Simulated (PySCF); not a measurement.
Molecule: Methane selenol, CH4Se.

Geometry (Å), atoms numbered from 1 in this order:
```xyz
6

C    -0.539   -0.011   -0.012
Se    1.206    0.852   -0.053
H    -0.658   -0.700   -0.858
H    -1.279    0.796   -0.104
H    -0.699   -0.536    0.938
H     1.977   -0.397    0.046
```

Geometry PBE0-D3(BJ)/def2-SVP throughout; GIAO in PySCF 2.14.0 with density-fitted response routines, gas phase, one conformer, non-relativistic; equivalent atoms averaged; functional PBE0.

(1) How do the absolute shieldings σ depend on the basis set? (ppm; last column core-seconds on shared hosts with different chips, so compare them loosely)

(2) Which nucleus moves most, in ppm?

(3) Taking the largest basis, pcSseg-3 (295 functions), as the yardstick, rank the others by their worst heavy-atom deviation.

Answers

(1) 
```csv
basis set,functions,C1,Se2,H3/H4/H5,H6,core-s
STO-3G,27,221.9,2520.8,31.83,32.85,0.9
pcSseg-0,42,188.3,1965.3,31.52,31.48,3.2
6-31G,44,193.8,2072.2,31.02,31.46,1.9
6-31G*,54,186.7,2012.8,30.28,30.27,2.1
cc-pVDZ,61,189.9,2014.5,29.71,29.85,2.4
def2-SVP,66,187.9,1981.0,29.81,29.94,2.2
pcSseg-1,78,178.0,1910.2,29.49,29.68,3.5
aug-cc-pVDZ,95,187.7,2031.6,29.59,29.72,8.6
def2-TZVP,103,180.1,1967.0,29.76,29.78,3.8
cc-pVTZ,129,181.0,1979.4,29.56,29.61,9.8
pcSseg-2,155,177.8,1917.3,29.45,29.53,5.8
pcSseg-3,295,177.5,1917.7,29.40,29.49,40
```

(2) Se2 (selenium bonded to C, H): from 1910.2 ppm with pcSseg-1 to 2520.8 ppm with STO-3G. The smallest spread is 2.43 ppm, at H3/H4/H5. Proton shifts span only some 12 ppm, so a few tenths of a ppm matter as much there as several ppm in carbon.

(3) pcSseg-2 0.4 ppm (155 functions), pcSseg-1 7.6 ppm (78 functions), pcSseg-0 47.6 ppm (42 functions), def2-TZVP 49.3 ppm (103 functions), cc-pVTZ 61.7 ppm (129 functions), def2-SVP 63.3 ppm (66 functions), 6-31G* 95.1 ppm (54 functions), cc-pVDZ 96.8 ppm (61 functions), aug-cc-pVDZ 113.8 ppm (95 functions), 6-31G 154.4 ppm (44 functions), STO-3G 603.0 ppm (27 functions).

Relativistic effects, spin–orbit coupling among them, are left out; they matter for Se and for the light atoms bonded to it.

A small basis that lands close on one nucleus may do so by chance; judge by the trend and by all nuclei.

Hardware for the timed runs behind this: one thread of Arm Neoverse V2 (where recorded). Some machines were shared with other jobs.
